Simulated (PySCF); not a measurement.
Several orderings of computed values.

Species are written as SMILES; each is one conformer at its optimised geometry, gas phase, non-relativistic unless stated. Electronic properties by PySCF.

The conformers computed, where there is a choice (atom-mapped SMILES and torsion angles):
- `[Cl:1][C@@H:2]1[SiH2:3][CH:4]=[C:5]1[CH:6]1[CH2:7][CH2:8][CH2:9]1`: C4–C5–C6–C7 116°
- `[CH3:1][CH2:2][S:3][SiH2:4][SiH2:5][SiH2:6][SiH3:7]`: C1–C2–S3–Si4 67°, C2–S3–Si4–Si5 -84°, S3–Si4–Si5–Si6 -15°, Si4–Si5–Si6–Si7 -128°
- `[F:1][C:2]([F:3])([F:4])[c:5]1[nH:6][cH:7][cH:8][nH+:9]1`: F1–C2–C5–N6 28°
- `[CH3:1][CH:2]([CH3:3])[c:4]1[cH:5][cH:6][cH:7][cH:8][p:9]1`: C1–C2–C4–C5 -120°
- `[CH3:1][C:2](=[S:3])/[C:4]([SiH3:5])=[CH:6]\[SiH3:7]`: C1–C2–C4–Si5 -24°
- `[CH3:1][CH2:2][c:3]1[cH:4][p:5][cH:6][cH:7][c:8]1[CH3:9]`: C1–C2–C3–C4 -86°
- `[CH2:1]=[CH:2][C@:3]([CH3:4])([Cl:5])[C:6]1=[CH:7][SiH2:8][CH2:9]1`: C1–C2–C3–C4 -6°, C2–C3–C6–C7 -8°
- `[CH:1]#[C:2][P:3]=[C:4]=[C:5]([CH3:6])[CH:7]([CH3:8])[CH3:9]`: C4–C5–C7–C8 -75°
- `[NH2:1][C:2](=[O:3])[SiH2:4][N:5]([SiH3:6])[CH2:7][SiH3:8]`: N1–C2–Si4–N5 178°, C2–Si4–N5–Si6 1°, Si4–N5–C7–Si8 -93°, H–N1–C2–O3 0°, H–N1–C2–O3 180°

The conformers of `CC#C[C@@H]1CCCNCC1` and `N[Si@@H]1CC[Si@H](N[SiH3])O1` aren't listed.

Question: Rank by smallest rotational constant, lowest first (GFN2-xTB).
A. `Cl[C@@H]1[SiH2]C=C1C1CCC1`
B. `CC(C)C1=CC=CC=P1`
C. `CCS[SiH2][SiH2][SiH2][SiH3]`
D. `FC(F)(F)c1[nH]cc[nH+]1`

Answer: C (0.406 GHz), A (0.607 GHz), B (0.881 GHz), D (1.076 GHz).

Question: Rank by HOMO energy, highest first (PBE0/pcSseg-1 at GFN2-xTB geometries).
A. `C(=C(\[SiH3])C(C)=S)/[SiH3]`
B. `CCC1=C(C)C=CP=C1`
C. `Cl[C@@H]1[SiH2]C=C1C1CCC1`
D. `CC(C)c1ccccp1`
E. `CC#C[C@@H]1CCCNCC1`
F. `[Si@H]1(O[Si@@H](CC1)N)N[SiH3]`
G. `C=C[C@](C)(Cl)C1=C[SiH2]C1`
H. `[nH+]1c([nH]cc1)C(F)(F)F`

Answer: E (-6.37 eV), A (-6.57 eV), B (-6.78 eV), D (-6.92 eV), F (-7.09 eV), C (-7.45 eV), G (-7.60 eV), H (-13.30 eV).

Question: Rank by HOMO–LUMO gap, lowest first (PBE0/pcSseg-1 at GFN2-xTB geometries).
A. `Cl[C@@H]1[SiH2]C=C1C1CCC1`
B. `CC(=S)/C([SiH3])=C\[SiH3]`
C. `N1CCC[C@@H](C#CC)CC1`
D. `C#CP=C=C(C)C(C)C`
E. `CCc1cpccc1C`
F. `CCS[SiH2][SiH2][SiH2][SiH3]`
G. `N[Si@@H]1CC[Si@H](N[SiH3])O1`
H. `C=C[C@](C)(Cl)C1=C[SiH2]C1`

Answer: B (3.77 eV), D (5.26 eV), E (5.54 eV), F (5.65 eV), H (6.85 eV), A (7.08 eV), G (7.47 eV), C (7.67 eV).

Question: Rank by dipole moment, lowest first (PBE0/pcSseg-1 at GFN2-xTB geometries).
A. `Cl[C@@H]1[SiH2]C=C1C1CCC1`
B. `NC(=O)[SiH2]N([SiH3])C[SiH3]`
C. `C=C[C@](C)(Cl)C1=C[SiH2]C1`
D. `c1pcc(c(c1)C)CC`
E. `CC(C)c1ccccp1`
F. `CCS[SiH2][SiH2][SiH2][SiH3]`

Answer: E (1.46 D), F (1.66 D), C (1.94 D), A (2.18 D), D (2.47 D), B (4.23 D).

Question: By how much do the two ends of that ranking differ?

Answer: By 2.77 D, between `NC(=O)[SiH2]N([SiH3])C[SiH3]` and `CC(C)c1ccccp1`.

Cost: 11 timed runs behind this (PBE0/pcSseg-1 NMR shielding; inputs of 13 to 25 atoms) needed 22 s to 2.1 min of wall time each (median 51 s), on one thread of various AMD EPYC and Arm Neoverse processors (where recorded). Some hosts were shared with other jobs, which can slow a run.
